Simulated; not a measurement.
The gradient vanishes at this geometry of WO2Cl2.

```xyz
5

W      0.1828     0.1828     0.2722
O      1.8763     0.0432     0.0987
O      0.0432     1.8763     0.0987
Cl    -2.1657     0.0635    -0.2348
Cl     0.0635    -2.1657    -0.2348
```
Charge 0, spin multiplicity 1.

Task: Minimum or saddle, according to B3LYP (VWN5)/def2-TZVP with def2 ECPs, restricted as run?

Result: First-order saddle, 243i cm⁻¹. Vibrational wavenumbers (cm⁻¹): 243i, 102, 194, 199, 311, 348, 407, 955, 1004. The lowest imaginary mode moves mainly O2, O3. Stepping along it and relaxing lowers the energy by 94.3 kcal/mol: the bonds are kept, in a shape that is tetrahedral (that point against this one: Cl–W 2.27 against 2.41 Å; sorted bond angles differing by up to 51°), and the point group is then C2v (minimum). Spin–orbit coupling is left out, which matters for heavy atoms.
